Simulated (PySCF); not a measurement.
CH₈GaN, neutral, multiplicity 1. Atoms are numbered in the order given.

```xyz
11

Ga    -0.4832     0.1329     0.0000
H     -1.2659    -0.1221     1.3595
H     -1.2659    -0.1221    -1.3595
C      1.0031     1.4725     0.0000
H      0.5913     2.4956     0.0000
H      1.6429     1.3823    -0.8942
H      1.6429     1.3823     0.8942
N      0.7018    -1.7038     0.0000
H      1.3020    -1.7575    -0.8251
H      0.0997    -2.5291     0.0000
H      1.3020    -1.7575     0.8251
```

Geometry optimised at B3LYP-D3(BJ)/def2-SVP. The structure was generated by enumeration; whether it is a known compound was not checked.

Method: PBE/def2-TZVPD (PySCF).

Atomic charges (e):

```tsv
atom	IAO	meta-Löwdin
Ga1	0.35	?
H2	-0.16	-0.10
H3	-0.16	-0.10
C4	-0.73	-0.57
H5	0.15	0.12
H6	0.14	0.11
H7	0.14	0.11
N8	-0.59	?
H9	0.29	?
H10	0.29	?
H11	0.29	?
```

### Question
Fill in the missing entries. (The exact figures need the calculation; the answer reports its results.)

### Answer

- Ga1, meta-Löwdin: 0.14
- N8, meta-Löwdin: -0.46
- H9, meta-Löwdin: 0.25
- H10, meta-Löwdin: 0.26
- H11, meta-Löwdin: 0.25
